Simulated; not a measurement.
All-electron atom: neutral rutherfordium in [Rn] 5f14 6d2 6f2 (not the ground configuration). Method: non-relativistic Kohn-Sham, r2SCAN, spin-polarised, spherical densities, point nucleus; open shells are filled with parallel spins first (spin-orbit coupling, left out, can overturn this in heavy ions); meta-GGA in the generalised Kohn-Sham scheme; relativity is left out, which matters for an element this heavy; computed with a radial shooting solver on a logarithmic mesh with Libxc functionals. Some entries of the table are withheld. Estimate them.

orbital  occ.  eigenvalue (eV)  r(max) (bohr)
1s down     1        -129705.8       0.009651
1s up       1        -129705.8       0.009651
2s up       1        -23100.93        0.05202
2s down     1        -23100.86        0.05202
2p up       3        -22435.57        0.04022
2p down     3        -22435.52        0.04022
3s up       1        -6073.850         0.1395
3s down     1        -6073.847         0.1395
3p up       3        -5740.142         0.1304
3p down     3        -5740.140         0.1304
3d up       5        -5117.155         0.1012
3d down     5        -5117.125         0.1012
4s up       1        -1641.532         0.2992
4s down     1        -1641.518         0.2992
4p up       3        -1480.016         0.2950
4p down     3        -1479.996         0.2950
4d up       5        -1177.574         0.2813
4d down     5        -1177.537         0.2813
4f up       7        -754.6190         0.2335
4f down     7        -754.5840         0.2335
5s up       1        -374.2482         0.5970
5s down     1        -374.1851         0.5970
5p up       3        -306.4392         0.6094
5p down     3        -306.3831         0.6094
5d up       5        -185.0595         0.6378
5d down     5        -185.0054         0.6379
6s up       1         -58.0038          1.276
6s down     1         -57.0898          1.271
6p up       3         -38.8833          1.388
5f up       7              (1)         0.7147
6p down     3         -37.6554          1.379
5f down     7              (2)         0.7145
6d up       2         -11.6960          1.803
6d down     0          -9.6032          1.763
7s up       0          -8.9235          3.208
7p up       0          -5.4082          3.906
6f up       2          -0.5918          8.961

Answer. 
(1) 5f up eigenvalue (eV): -37.7966
(2) 5f down eigenvalue (eV): -37.5941

Time and hardware: the run behind this took 0.54 s on one thread (processor not recorded).
